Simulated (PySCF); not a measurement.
PySCF input:

```python
from pyscf import gto, scf, dft

mol = gto.M(
    atom='''
    F    -0.89057474   -1.27322124   -0.24797062
    As    0.08678798    0.12407751    0.02416515
    F     1.73539527   -0.60398716    0.07682291
    F    -1.16304310    1.42225755    0.08254218
    ''',
    basis='def2-tzvpd',
    charge=0,
    spin=2,
    verbose=4,
)

mf = dft.UKS(mol, xc='m062x').density_fit(auxbasis='def2-universal-jkfit')
mf.grids.level = 4
mf.conv_tol = 1e-9
mf.max_cycle = 100
mf.max_memory = 1500
mf.kernel()
if not mf.converged:
    mf = mf.newton()
    mf.kernel(mf.make_rdm1())
for _ in range(2):
    mo, _, stable, _ = mf.stability(return_status=True)
    if stable:
        break
    mf.kernel(mf.make_rdm1(mo, mf.mo_occ))
mf.analyze()
```

Q: What final total energy does it print?

A: -2535.40898 Eh (M06-2X/def2-TZVPD).
